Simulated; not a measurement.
Consider the substitution at a C–S bond: `CSBO` + `[OH][Cd][SH]` → `C[S][Cd][OH]` + `OBS`.

Gas-phase electronic energies from the program, PBE0-D4/def2-TZVP geometries. CBS: MP2 limit from def2 TZ/QZ plus the TZ coupled-cluster correction, frozen cores. Functionals use def2-TZVPP. def2 core potentials past Kr. For Cd outer-core shells are correlated without core-valence functions, which leaves a few kJ/mol of doubt a bond. One conformer a species, not always the lowest.

```tsv
species	LDA (SPW92) energy (Eh)
`CSBO`	-536.93965
`[OH][Cd][SH]`	-640.26084
`C[S][Cd][OH]`	-679.20497
`OBS`	-497.98977
```

Task: Work out ΔE.

Result: ΔE = (-679.20497) + (-497.98977) − (-536.93965) − (-640.26084) = 0.00575 Eh = +3.6 kcal/mol. CCSD(T)/CBS gives +3.3 kcal/mol.

Largest T1 diagnostic among the species: 0.015.

From BLYP to BHLYP (50 % exact exchange), in def2-TZVPP and without D4, ΔE moves by +0.9 kcal/mol. Leaving LDA and LC-ωPBE aside and taking each functional with its dispersion term where it has one, the values, not all of them listed here, spread over 1.3 kcal/mol, from BLYP-D4 to B97M-V.

Wall-clock times of runs on species here (5 to 9 atoms): BLYP-D4/def2-TZVPP single point (4 runs), 0.5 to 1.8 s each; PBE0-D4/def2-TZVP vibrational analysis (4 runs), 15 s to 1.7 min each. They ran on 2 to 4 threads of Arm Neoverse V2 or Intel Xeon 6975P-C (where recorded). Some hosts were shared, so the times are rough. The program was a development build.
